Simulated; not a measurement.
Md XVI, 86 electrons, occupied as [Hg] 5f6.

Method: non-relativistic Kohn-Sham, LB94 model potential, spin-polarised, spherical densities, point nucleus; open shells are filled with parallel spins first (spin-orbit coupling, left out, can overturn this in heavy ions); relativity is left out, which matters for an element this heavy; computed with a radial shooting solver on a logarithmic mesh with Libxc functionals.

Energy parts (eV):
kinetic: 871070.13
electron-nucleus: -2040615.37
Hartree: 313172.58
(The LB94 potential has no energy functional, so no total or exchange-correlation energy is given.)

Orbitals (lengths in bohr, moments of r in powers of bohr; r(90%) holds 90 % of the orbital's charge):
| orbital | occ. | eigenvalue (eV) | <1/r> | <r> | <r^2> | r(90%) |
|---|---|---|---|---|---|---|
| 1s down | 1 | -122506.0 | 100.5 | 0.01495 | 0.0002986 | 0.0266 |
| 1s up | 1 | -122506.0 | 100.5 | 0.01495 | 0.0002986 | 0.0266 |
| 2s down | 1 | -21919.67 | 23.93 | 0.06234 | 0.004550 | 0.0954 |
| 2s up | 1 | -21919.58 | 23.93 | 0.06234 | 0.004550 | 0.0954 |
| 2p down | 3 | -21293.22 | 23.99 | 0.05250 | 0.003330 | 0.0845 |
| 2p up | 3 | -21293.15 | 23.99 | 0.05250 | 0.003330 | 0.0845 |
| 3s up | 1 | -5926.213 | 9.504 | 0.1540 | 0.02699 | 0.224 |
| 3s down | 1 | -5925.338 | 9.505 | 0.1540 | 0.02699 | 0.224 |
| 3p up | 3 | -5610.933 | 9.480 | 0.1457 | 0.02450 | 0.216 |
| 3p down | 3 | -5610.200 | 9.482 | 0.1457 | 0.02449 | 0.216 |
| 3d up | 5 | -5019.323 | 9.445 | 0.1257 | 0.01836 | 0.193 |
| 3d down | 5 | -5018.930 | 9.446 | 0.1257 | 0.01836 | 0.193 |
| 4s up | 1 | -1790.782 | 4.382 | 0.3232 | 0.1173 | 0.458 |
| 4s down | 1 | -1790.549 | 4.379 | 0.3233 | 0.1173 | 0.458 |
| 4p up | 3 | -1639.648 | 4.316 | 0.3209 | 0.1164 | 0.460 |
| 4p down | 3 | -1639.353 | 4.313 | 0.3211 | 0.1165 | 0.460 |
| 4d up | 5 | -1356.119 | 4.186 | 0.3136 | 0.1126 | 0.460 |
| 4d down | 5 | -1355.640 | 4.183 | 0.3138 | 0.1127 | 0.460 |
| 4f up | 7 | -959.8767 | 3.991 | 0.2938 | 0.09967 | 0.448 |
| 4f down | 7 | -959.0143 | 3.988 | 0.2940 | 0.09980 | 0.448 |
| 5s up | 1 | -616.1065 | 2.127 | 0.6424 | 0.4599 | 0.901 |
| 5s down | 1 | -614.0666 | 2.133 | 0.6410 | 0.4579 | 0.899 |
| 5p up | 3 | -553.2364 | 2.047 | 0.6611 | 0.4888 | 0.933 |
| 5p down | 3 | -551.0451 | 2.054 | 0.6595 | 0.4865 | 0.931 |
| 5d up | 5 | -440.3049 | 1.877 | 0.7058 | 0.5614 | 1.01 |
| 5d down | 5 | -437.8195 | 1.885 | 0.7036 | 0.5580 | 1.01 |
| 5f up | 6 | -299.5761 | 1.574 | 0.8125 | 0.7537 | 1.20 |
| 5f down | 0 | -296.6543 | 1.583 | 0.8089 | 0.7478 | 1.19 |
| 6s up | 1 | -288.8479 | 1.104 | 1.206 | 1.607 | 1.66 |
| 6s down | 1 | -285.4176 | 1.101 | 1.208 | 1.614 | 1.67 |

The highest occupied level is 6s down at -285.42 eV. The configuration is held as typed, so some empty levels lie below it. Spin moment in Bohr magnetons: 6. The density falls to 0.001 e/bohr^3 at r = 2.25 bohr.

Run time: the calculation behind this took 0.24 s on one thread (processor not recorded).
